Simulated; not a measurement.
The numbers below are computed, except where a source is named.
Effect of the nuclear size on neutral flerovium, [Rn] 5f14 6d10 7s2 7p2. Code: a radial shooting solver on a logarithmic mesh with Libxc functionals. Model: Dirac Kohn-Sham, relativistic LDA (MacDonald-Vosko exchange, VWN5 correlation), spin-unpolarised, spherical densities, finite nucleus; open shells fill j = l - 1/2 first; Fermi nuclear charge, rms radius 6.1 fm. The rms radius is varied about that value; shifts are against it.

| rms radius (fm) | total energy shift (eV) | density at nucleus (e/bohr^3) | 1s1/2 shift (meV) | 2s1/2 shift (meV) | 5p1/2 shift (meV) | 6s1/2 shift (meV) | 6p1/2 shift (meV) | 7s1/2 shift (meV) | 7p1/2 shift (meV) |
|---|---|---|---|---|---|---|---|---|---|
| 4.9378 | -1170 | 5.032e+07 | -408000 | -89100 | -348 | -467 | -63.2 | -53.8 | 1.58 |
| 5.7435 | -362 | 4.345e+07 | -126000 | -27600 | -108 | -144 | -19.7 | -16.6 | 0.486 |
| 6.1036 | 0 | 4.095e+07 | 0.000 | 0.000 | 0.000 | 0.000 | 0.000 | 0.000 | 0.000 |
| 6.3416 | 239 | 3.946e+07 | 83700 | 18200 | 71.8 | 95.4 | 13.1 | 11.0 | -0.320 |
| 6.8238 | 726 | 3.674e+07 | 254000 | 55200 | 218 | 289 | 39.7 | 33.2 | -0.965 |

Slopes of the eigenvalues against <r^2> in GHz/fm^2, as finite differences over the two radii next to the reference (eigenvalue slopes, not the field-shift constants of lines): 1s1/2 7030000, 2s1/2 1530000, 5p1/2 6020, 6s1/2 8020, 6p1/2 1100, 7s1/2 924, 7p1/2 -27.0.

Run times: 5 timed runs behind this took 0.26 s of wall time each, on one thread (processor not recorded).
